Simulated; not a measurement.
Reactions of `[NH2][Al]([OH])[SiH3]`.

Computed with an electronic-structure code on PBE0-D4/def2-TZVP structures; ΔE is electronic, products minus reactants. CCSD(T)/CBS is the MP2 limit (def2-TZVPP, def2-QZVPP) plus CCSD(T) − MP2 in def2-TZVPP, frozen cores. This one scheme is used for every species. For As, Br outer-core shells are correlated without core-valence functions, which leaves a few kJ/mol of doubt a bond. Scalar relativity is left out up to krypton. One conformer a species, not always the lowest.

Q: Order these by ΔE at CCSD(T)/CBS, lowest first. (Best estimate.)
A. `[NH2][Al]([OH])[SiH3]` + H₂ → `[OH][AlH][SiH3]` + NH₃
B. `[NH2][Al]([OH])[SiH3]` + `N[SiH](O)S` → `N[SiH](O)S[SiH3]` + `[NH2][AlH][OH]`
C. `[NH2][Al]([OH])[SiH3]` + `CO[CH2][AlH][CH3]` → `CO[CH2][AlH][SiH3]` + `[CH3][Al]([NH2])[OH]`
D. `[NH2][Al]([OH])[SiH3]` + `N[SiH](Cl)Cl` → `[OH][AlH][SiH3]` + `N[Si](N)(Cl)Cl`
E. `[NH2][Al]([OH])[SiH3]` + `CC[AsH]C` → `C[CH2][Al]([NH2])[OH]` + `C[AsH][SiH3]`
F. `[NH2][Al]([OH])[SiH3]` + `O[SiH2]B(F)Br` → `[NH2][Al]([SiH3])[SiH2]O` + `OB(F)Br`

A: B (-56.0 kJ/mol), E (-33.4 kJ/mol), F (-7.4 kJ/mol), C (+0.9 kJ/mol), D (+22.0 kJ/mol), A (+78.1 kJ/mol).

Largest T1 diagnostic: 0.014, for `[OH][AlH][SiH3]`.

Wall times of runs on species here (2 to 14 atoms): PBE0-D4/def2-TZVPP single point (18 runs), 0.05 to 14 s each; PBE0-D4/def2-TZVP vibrational analysis (17 runs), 0.15 s to 4.5 min each. They ran on 2 to 4 threads of various AMD EPYC, Arm Neoverse and Intel Xeon processors (where recorded). Some hosts were shared with other jobs. The program was a development build.
